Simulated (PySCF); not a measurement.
# $^{15}$N chemical shifts

PySCF 2.14.0 with density-fitted response routines calculation with σ from GIAO-PBE0/pcSseg-1 and geometry: GFN2-xTB; no relativistic terms, a single conformation, no solvent model, one averaged value for each set of equivalent atoms.

Shieldings were converted by a linear fit to measured shifts: $^{15}$N (scatter 6.3 ppm rms vs CH3NO2, solution or neat liquid). Occasional misses reach two or three times the rms, and more in compound classes unlike the fitted ones.

Question: Give the $^{15}$N shifts of `c1n[nH]cc1C1CC1`, `C=NC(=C)O[SiH2]NC`, `CNC(=O)CCOC`, `Cc1ccc(C)nn1`, `C=CC(=O)N[Si@@H](C)N`, `CCc1cnccn1`, `C=NCC1(C#N)CC1`.

Answer: 
```json
{"compound": "[cH:1]1[n:2][nH:3][cH:4][c:5]1[CH:6]1[CH2:7][CH2:8]1", "environment": "N2: pyridine-type nitrogen of an azole", "δ (ppm)": "-79.9"}
{"compound": "[cH:1]1[n:2][nH:3][cH:4][c:5]1[CH:6]1[CH2:7][CH2:8]1", "environment": "N3: pyrrole-type ring nitrogen", "δ (ppm)": "-192.1"}
{"compound": "[CH2:1]=[N:2][C:3](=[CH2:4])[O:5][SiH2:6][NH:7][CH3:8]", "environment": "N2: imine nitrogen", "δ (ppm)": "-27.7"}
{"compound": "[CH2:1]=[N:2][C:3](=[CH2:4])[O:5][SiH2:6][NH:7][CH3:8]", "environment": "N7: nitrogen bonded to C, Si, H", "δ (ppm)": "-377.6"}
{"compound": "CNC(=O)CCOC", "environment": "amide-type nitrogen", "δ (ppm)": "-283.7"}
{"compound": "Cc1ccc(C)nn1", "environment": "pyridine-type ring nitrogen (×2)", "δ (ppm)": "25.9"}
{"compound": "[CH2:1]=[CH:2][C:3](=[O:4])[NH:5][Si@@H:6]([CH3:7])[NH2:8]", "environment": "N5: amide-type nitrogen", "δ (ppm)": "-266.6"}
{"compound": "[CH2:1]=[CH:2][C:3](=[O:4])[NH:5][Si@@H:6]([CH3:7])[NH2:8]", "environment": "N8: nitrogen bonded to Si, 2 H", "δ (ppm)": "-373.3"}
{"compound": "[CH3:1][CH2:2][c:3]1[cH:4][n:5][cH:6][cH:7][n:8]1", "environment": "N5: pyridine-type ring nitrogen", "δ (ppm)": "-42.2"}
{"compound": "[CH3:1][CH2:2][c:3]1[cH:4][n:5][cH:6][cH:7][n:8]1", "environment": "N8: pyridine-type ring nitrogen", "δ (ppm)": "-52.2"}
{"compound": "[CH2:1]=[N:2][CH2:3][C:4]1([C:5]#[N:6])[CH2:7][CH2:8]1", "environment": "N2: imine nitrogen", "δ (ppm)": "-24.6"}
{"compound": "[CH2:1]=[N:2][CH2:3][C:4]1([C:5]#[N:6])[CH2:7][CH2:8]1", "environment": "N6: nitrile nitrogen", "δ (ppm)": "-125.8"}
```

Time and hardware: 7 timed runs behind this (PBE0/pcSseg-1 NMR shielding; inputs of 16 to 19 atoms) needed 22 s to 2 min of wall time each (median 41 s), on one thread of various Arm Neoverse and Intel Xeon processors (where recorded). Some hosts were shared, so the times are rough.
